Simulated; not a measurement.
Someone proposes this structure and relaxes it. [Cl7Si3]+, multiplicity 1.

```xyz
10

Cl     0.3995    -1.3321     2.4948
Si     0.1416    -0.3960     0.7983
Si     2.0516    -0.0116    -0.6124
Cl     3.6420     0.4581     0.5204
Cl     2.3836    -1.7319    -1.6687
Cl     1.5383     1.5320    -1.8142
Si    -2.1268     0.2343     0.1841
Cl    -2.3094     2.1328     0.7393
Cl    -3.4553    -0.9255     1.1541
Cl    -2.2651     0.0398    -1.7959
```
Charge +1, spin multiplicity 1.

Task: What does the optimisation end at, by PBE0/def2-SVP, unrestricted as run?

Result: After 42 energy evaluations the energy has fallen by 6.47 kcal/mol and it rearranges, SMILES Cl[Si](Cl)(Cl)[Si@@]1(Cl)[Cl+][Si]1(Cl)Cl. Against the intended bonding: Newly counted as bonds: Si2–Cl8 (3.52 → 2.32 Å). The end point (C1): very flat minimum (lowest mode 11 cm⁻¹; its symmetry is not resolved).

Final geometry:
```xyz
10

Cl     0.2305    -1.4989     2.3400
Si     0.0298    -0.4621     0.6225
Si     1.9726     0.0585    -0.6202
Cl     3.1392     1.1810     0.5897
Cl     2.7963    -1.7244    -1.1025
Cl     1.2982     1.0786    -2.2378
Si    -2.1373    -0.0785    -0.0064
Cl    -1.0269     1.5433     1.1132
Cl    -3.6664    -0.7089     1.1202
Cl    -2.6360     0.6112    -1.8190
```

No other multiplicity that converged ends lower. At the end point <S²> = 0.00. On the way the run lingered on a plateau 2.94 kcal/mol above its end. Bonds are judged by distance (1.2 times the sum of covalent radii, 1.32 for bridging hydrogen, 1.5 where pieces are held stiffly; atoms across a flat four-ring of two O, N, S or halogen bridges, and doubly bridged s-block atoms, are not joined).
